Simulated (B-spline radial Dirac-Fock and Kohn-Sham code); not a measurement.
**X-ray scattering factor of Fe¹⁹⁺**

System: the Fe¹⁹⁺ ion, configuration [He] 2s2 2p3.

The run's input, task.json:

```json
{"items": [{
  "Z": 26,
  "q": 19,
  "cfg": [[1, 0, 2], [2, 0, 2], [2, 1, 3]],
  "A": 56,
  "rrms": 3.7377,
  "do": ["scatter"],
  "s": [0.0, 0.04, 0.05, 0.06, 0.08, 0.1, 0.12, 0.15, 0.19, 0.24, 0.3, 0.38, 0.47, 0.59, 0.75, 0.94, 1.17, 1.47, 1.85, 2.32, 2.91, 3.66, 4.59],
  "pz": [0, 0.1, 0.2, 0.3, 0.4, 0.5, 0.6, 0.8, 1.0, 1.2, 1.4, 1.6, 1.8, 2.0, 2.5, 3.0, 4.0, 5.0, 7.0, 10.0, 15.0, 20.0, 30.0, 40.0, 60.0, 100.0],
  "hv_scatter": [1000, 5000, 8047.8, 20000, 30000, 50000, 100000, 1000000]
}]}
```

Run with: `python xray_run.py task.json out`

Model: Dirac-Fock orbitals of the configuration average with a finite nucleus. Program: a radial finite-basis atomic code. f₀ is the Fourier transform of the spherical electron density, S the Waller-Hartree incoherent function, and s = sin θ/λ.

```
s (Å⁻¹)     f₀      S
      0  7.000  0.000
   0.04  6.996  0.005
   0.05  6.994  0.008
   0.06  6.991  0.012
   0.08  6.984  0.021
    0.1  6.976  0.033
   0.12  6.965  0.047
   0.15  6.946  0.073
   0.19  6.913  0.117
   0.24  6.862  0.186
    0.3  6.786  0.287
   0.38  6.662  0.451
   0.47  6.492  0.672
   0.59  6.224  1.014
   0.75  5.808  1.526
   0.94  5.260  2.166
   1.17  4.575  2.913
   1.47  3.734  3.744
   1.85  2.865  4.508
   2.32  2.136  5.092
   2.91  1.634  5.521
   3.66  1.329  5.883
   4.59  1.110  6.230
```

f₀ starts at the number of electrons, 7, and has fallen to half at s ≈ 1.57 Å⁻¹. The sum of ⟨r²⟩ over the electrons is 0.3296 bohr².

Values without a named source are computed, but for edge energies of neutral atoms, which are taken from tables.
